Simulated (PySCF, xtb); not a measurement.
Te(I)(OMe) (CH3IOTe), SMILES CO[Te]I.

GFN2-xTB in xtb at its own geometry gives an orbital gap of 3.09 eV and a dipole moment of 6.04 D.

Geometry: B3LYP-D3(BJ)/def2-SVP. This is a generated structure with no PubChem entry under its InChIKey; it may be hypothetical. The def2 effective core potentials stand for the cores of I, Te; spin–orbit coupling is left out. Other conformers were not sampled.

Question: What does PBE/def2-TZVP (PySCF) give? (An estimate is asked for; the answer gives what the named calculation found.)

Answer: gap 1.72 eV (levels -5.24 and -3.52 eV), dipole 1.45 D.
